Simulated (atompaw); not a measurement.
**Logarithmic derivatives: K, PAW (atompaw)**

```json
{
 "Element": "potassium",
 "Generator": "atompaw 4.2.0.5",
 "Type": "PAW",
 "Functional": "PBE",
 "Relativity": "scalar-relativistic",
 "Frozen core": "[Ne] 3s2",
 "Valence charge": "7",
 "Reference configuration": "3p6 4s1 4p0",
 "Partial waves": "4s (bound): rc 3.00 bohr; 4s channel at 2 Ry: rc 3.00 bohr; 3p (bound): rc 2.30 bohr; 4p (bound, empty): rc 2.75 bohr; 3d channel at 0.2 Ry: rc 3.00 bohr",
 "Local potential": "troulliermartins scheme with l = 3 at 0 Ry, radius 2.70 bohr",
 "Core correction": "smooth core density matched at 1.95 bohr",
 "Augmentation charge": "sinc compensation charge, radius 2.95 bohr; PAW radius 3.00 bohr; waves and projectors: custom polynom2 7 10 vanderbiltortho"
}
```

The phase is arctan(r·u′/u) with u = r·R(r), unwrapped; energies in Ry, scanned from -3 to 5 Ry. A pole is an energy at which the radial function vanishes at the test radius. The pseudo phase is shifted by a multiple of π to meet the all-electron one at the reference energy, and phase errors are pseudo minus all-electron; the curves can meet again beyond the range given. Levels narrower than the energy grid can be missing from the lists of poles.

```csv
channel,radius (bohr),reference energy (Ry),"poles, all-electron","poles, pseudo",unbroken range about the reference energy with phases within 0.05 rad,phase error 1 Ry above the reference energy (rad)
s,3.01,-0.17,"-2.56, 2.30",2.31,-2.3 to 1.2,-0.019
p,3.01,-0.06,"-1.28, 3.05","-1.28, 1.74",below 0.6,-0.185
d,3.01,0.20,"0.63, 4.14","0.89, 1.50",0.1 to 0.4,-2.584
```

Phases in the s channel:

```tsv
E (Ry)	all-electron	pseudo
-3.00	1.322	-1.772
-2.52	-1.647	-1.793
-2.04	-1.795	-1.821
-1.56	-1.849	-1.862
-1.08	-1.922	-1.929
-0.60	-2.057	-2.060
-0.12	-2.412	-2.412
0.36	-3.524	-3.543
0.84	-4.301	-4.320
1.32	-4.536	-4.489
1.80	-4.643	-4.643
2.28	-4.710	-4.709
2.76	-4.761	-4.760
3.24	-4.811	-4.809
3.72	-4.869	-4.868
4.20	-4.954	-4.968
4.68	-5.127	-5.255
```

The atompaw run behind this took 3 s on one thread (processor not recorded).
